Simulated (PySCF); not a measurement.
Members of one series of related molecules.

All values: PBE0/def2-SVPD (PySCF) at GFN2-xTB geometries, gas phase, one conformer each. Core orbitals are frozen in the response; Δα² is half the sum of the squared differences of the principal polarisabilities.

Problem. Rank by HOMO energy, highest first.
A. `[C@H](F)(C[SiH2]F)[SiH3]`
B. `C[C@@H](Cl)C[SiH2]F`
C. `C[C@@H](F)C[SiH2]CF`
D. `C=C(F)C[SiH2]F`
E. `C[C@@H](F)C[SiH2]F`
F. `C/C(F)=C\[SiH2]F`

Solution. D (-7.49 eV), F (-7.81 eV), A (-8.12 eV), C (-8.40 eV), B (-8.67 eV), E (-8.86 eV).

Problem. Rank by polarisability anisotropy Δα, highest first.
A. `[F:1][SiH2:2][CH2:3][C@H:4]([F:5])[SiH3:6]` with F1–Si2–C3–C4 -66°, Si2–C3–C4–F5 -60°
B. `[CH3:1][C@@H:2]([F:3])[CH2:4][SiH2:5][F:6]` with C1–C2–C4–Si5 -171°, C2–C4–Si5–F6 -174°
C. `[O:1]=[CH:2][C@@H:3]([F:4])[CH2:5][SiH2:6][F:7]` with O1–C2–C3–F4 -158°, C2–C3–C5–Si6 57°, C3–C5–Si6–F7 32°
D. `[F:1][CH2:2][CH2:3][SiH2:4][F:5]` with F1–C2–C3–Si4 -55°, C2–C3–Si4–F5 -175°
E. `[CH3:1][C@@H:2]([F:3])[SiH2:4][CH2:5][SiH2:6][F:7]` with C1–C2–Si4–C5 -56°, C2–Si4–C5–Si6 -51°, Si4–C5–Si6–F7 -171°
F. `[CH3:1][C@@H:2]([F:3])[CH2:4][SiH2:5][CH2:6][F:7]` with C1–C2–C4–Si5 -174°, C2–C4–Si5–C6 -174°, C4–Si5–C6–F7 56°

Solution. A (4.09 Å³), F (3.25 Å³), C (2.85 Å³), B (2.34 Å³), E (2.05 Å³), D (1.30 Å³).

Problem. Rank by dipole moment, lowest first.
A. `[CH3:1][C@@H:2]([F:3])[CH2:4][SiH2:5][CH2:6][F:7]` with C1–C2–C4–Si5 -174°, C2–C4–Si5–C6 -174°, C4–Si5–C6–F7 56°
B. `[CH3:1][C@@H:2]([F:3])[SiH2:4][CH2:5][SiH2:6][F:7]` with C1–C2–Si4–C5 -56°, C2–Si4–C5–Si6 -51°, Si4–C5–Si6–F7 -171°
C. `[F:1][SiH2:2][CH2:3][C@H:4]([F:5])[SiH3:6]` with F1–Si2–C3–C4 -66°, Si2–C3–C4–F5 -60°
D. `[CH3:1][C@@H:2]([F:3])[CH2:4][SiH2:5][F:6]` with C1–C2–C4–Si5 -171°, C2–C4–Si5–F6 -174°
E. `[CH3:1][Si@@H:2]([F:3])[CH2:4][SiH2:5][F:6]` with C1–Si2–C4–Si5 70°, Si2–C4–Si5–F6 -54°
F. `[CH3:1]/[C:2]([F:3])=[CH:4]\[SiH2:5][F:6]` with C2–C4–Si5–F6 43°

Solution. A (0.72 D), F (1.00 D), E (1.16 D), C (1.97 D), D (2.27 D), B (2.85 D).

All values together:

```csv
SMILES,change,formula,μ (D),HOMO (eV),LUMO (eV),α (Å³),Δα (Å³),electrons,α per electron (Å³)
C[C@@H](F)C[SiH2]F,parent,C3H8F2Si,2.27,-8.86,0.16,9.35,2.34,58,0.161
C/C(F)=C\[SiH2]F,C-C bond made double,C3H6F2Si,1.00,-7.81,-0.83,9.36,4.13,56,0.167
C=C(F)C[SiH2]F,C-C bond made double,C3H6F2Si,1.33,-7.49,-0.22,9.31,3.44,56,0.166
FCC[SiH2]F,terminal C group replaced by H,C2H6F2Si,1.93,-8.94,0.03,7.56,1.30,50,0.151
C[C@@H](Cl)C[SiH2]F,F replaced by Cl,C3H8ClFSi,2.34,-8.67,0.12,11.19,2.55,66,0.170
C[C@@H](F)[SiH2][SiH2]F,C replaced by Si,C2H8F2Si2,2.22,-8.31,-0.96,11.98,3.56,66,0.182
O=C[C@@H](F)C[SiH2]F,CH2 replaced by C=O,C3H6F2OSi,1.52,-8.18,-1.66,9.42,2.85,64,0.147
C[Si@@H](F)C[SiH2]F,C replaced by Si,C2H8F2Si2,1.16,-8.87,-0.11,10.96,2.32,66,0.166
C[C@@H](F)C[SiH2]CF,CH2 inserted into a Si-F bond,C4H10F2Si,0.72,-8.40,0.55,11.60,3.25,66,0.176
F[SiH2]C[C@H](F)[SiH3],C replaced by Si,C2H8F2Si2,1.97,-8.12,-0.02,11.68,4.09,66,0.177
C[C@@H](F)[SiH2]C[SiH2]F,SiH2 inserted into a C-C bond,C3H10F2Si2,2.85,-8.37,0.11,13.06,2.05,74,0.177
```

Conformers: `[CH3:1][C@@H:2]([F:3])[CH2:4][SiH2:5][F:6]` with C1–C2–C4–Si5 -171°, C2–C4–Si5–F6 -174°; `[CH3:1]/[C:2]([F:3])=[CH:4]\[SiH2:5][F:6]` with C2–C4–Si5–F6 43°; `[CH2:1]=[C:2]([F:3])[CH2:4][SiH2:5][F:6]` with C1–C2–C4–Si5 -113°, C2–C4–Si5–F6 177°; `[F:1][CH2:2][CH2:3][SiH2:4][F:5]` with F1–C2–C3–Si4 -55°, C2–C3–Si4–F5 -175°; `[CH3:1][C@@H:2]([Cl:3])[CH2:4][SiH2:5][F:6]` with C1–C2–C4–Si5 -169°, C2–C4–Si5–F6 -156°; `[CH3:1][C@@H:2]([F:3])[SiH2:4][SiH2:5][F:6]` with C1–C2–Si4–Si5 -163°, C2–Si4–Si5–F6 -170°; `[O:1]=[CH:2][C@@H:3]([F:4])[CH2:5][SiH2:6][F:7]` with O1–C2–C3–F4 -158°, C2–C3–C5–Si6 57°, C3–C5–Si6–F7 32°; `[CH3:1][Si@@H:2]([F:3])[CH2:4][SiH2:5][F:6]` with C1–Si2–C4–Si5 70°, Si2–C4–Si5–F6 -54°; `[CH3:1][C@@H:2]([F:3])[CH2:4][SiH2:5][CH2:6][F:7]` with C1–C2–C4–Si5 -174°, C2–C4–Si5–C6 -174°, C4–Si5–C6–F7 56°; `[F:1][SiH2:2][CH2:3][C@H:4]([F:5])[SiH3:6]` with F1–Si2–C3–C4 -66°, Si2–C3–C4–F5 -60°; `[CH3:1][C@@H:2]([F:3])[SiH2:4][CH2:5][SiH2:6][F:7]` with C1–C2–Si4–C5 -56°, C2–Si4–C5–Si6 -51°, Si4–C5–Si6–F7 -171°.

Problem. Give the shifts from the parent, `C[C@@H](F)C[SiH2]F`.

Solution. 
| SMILES | change in μ (D) | change in HOMO (eV) | change in LUMO (eV) | change in mean α (Å³) |
| --- | --- | --- | --- | --- |
| C/C(F)=C\[SiH2]F | -1.27 | +1.05 | -0.99 | +0.01 |
| C=C(F)C[SiH2]F | -0.94 | +1.37 | -0.38 | -0.04 |
| FCC[SiH2]F | -0.34 | -0.08 | -0.13 | -1.79 |
| C[C@@H](Cl)C[SiH2]F | +0.07 | +0.19 | -0.04 | +1.84 |
| C[C@@H](F)[SiH2][SiH2]F | -0.05 | +0.55 | -1.12 | +2.63 |
| O=C[C@@H](F)C[SiH2]F | -0.75 | +0.68 | -1.82 | +0.07 |
| C[Si@@H](F)C[SiH2]F | -1.11 | -0.01 | -0.27 | +1.61 |
| C[C@@H](F)C[SiH2]CF | -1.55 | +0.46 | +0.39 | +2.25 |
| F[SiH2]C[C@H](F)[SiH3] | -0.30 | +0.74 | -0.18 | +2.33 |
| C[C@@H](F)[SiH2]C[SiH2]F | +0.58 | +0.49 | -0.05 | +3.71 |

Problem. How closely does the mean polarisability follow the number of electrons in this set?

Solution. The correlation coefficient is 0.94; α per electron runs from 0.147 to 0.182 Å³.

Time and hardware: 11 timed runs behind this (TDDFT PBE0/def2-SVPD; inputs of 11 to 17 atoms) took 15 to 55 s of wall time each (median 34 s), on one thread of various Arm Neoverse and Intel Xeon processors. The hosts were shared, so the times are rough.
